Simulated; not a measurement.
Reactions of C8H18O, SMILES `CCCCCCCCO`.

Isolated molecules relaxed with PBE0-D4/def2-TZVP; ΔE leaves out vibrations. CCSD(T)/CBS is the MP2 limit (def2-TZVPP, def2-QZVPP) plus CCSD(T) − MP2 in def2-TZVPP, frozen cores. This one scheme is used for every species. DFT in def2-TZVPP. Triplets are unrestricted, without spin–orbit coupling. For Ge outer-core shells are correlated without core-valence functions, which leaves a few kJ/mol of doubt a bond. Scalar relativity is left out up to krypton. One conformer a species, not always the lowest.

| reaction | CCSD(T)/CBS(def2) (kJ/mol) |
| --- | --- |
| `CCCCCCCCO` + `[OH][Ge]([OH])([Cl])[Cl]` → `C[O][Ge]([OH])([Cl])[Cl]` + `CCCCCCCO` | ? |
| `CCCCCCCCO` + HCl → `OCCCCl` + `CCCCC` | 9 |
| `CCCCCCCCO` + `CCCCCC` → `CCCCCCCCCCO` + `CCCC` | -11 |
| `CCCCCCCCO` → `[CH2]` (triplet) + `CCCCCCCO` | 428 |
| `CCCCCCCCO` + CH₄ → `CCCCCCCO` + ethane | 1 |
| `CCCCCCCCO` + H₂S → `OCCCS` + `CCCCC` | 2 |
| `CCCCCCCCO` + H₂ → `CCCCCCC` + CH₃OH | -57 |
| `CCCCCCCCO` + propane → `CCCCCCCCCCO` + CH₄ | ? |
| `CCCCCCCCO` + `CCCCS` → `CCCCCCCCCCS` + ethanol | ? |
| `CCCCCCCCO` + `CCC#N` → `CCCCCCCC#N` + `CCCO` | -12 |

Fill in the missing values. (Estimate.)

The program gave: `CCCCCCCCO` + `[OH][Ge]([OH])([Cl])[Cl]` → `C[O][Ge]([OH])([Cl])[Cl]` + `CCCCCCCO`: +45.2 kJ/mol; `CCCCCCCCO` + propane → `CCCCCCCCCCO` + CH₄: -15.1 kJ/mol; `CCCCCCCCO` + `CCCCS` → `CCCCCCCCCCS` + ethanol: -6.0 kJ/mol.

Largest T1 diagnostic: 0.012, for `CCC#N`.

Wall times of runs on species here (2 to 33 atoms): PBE0-D4/def2-TZVPP single point (25 runs), 0.05 to 16 s each on 2 to 11 threads, plus one NVIDIA H100 GPU for 9 of the runs; PBE0-D4/def2-TZVP vibrational analysis (14 runs), 0.15 s to 4.7 min each on 2 to 4 threads. They ran on various AMD EPYC and Arm Neoverse processors (where recorded). Some hosts and some GPUs were shared, and the program was a development build.
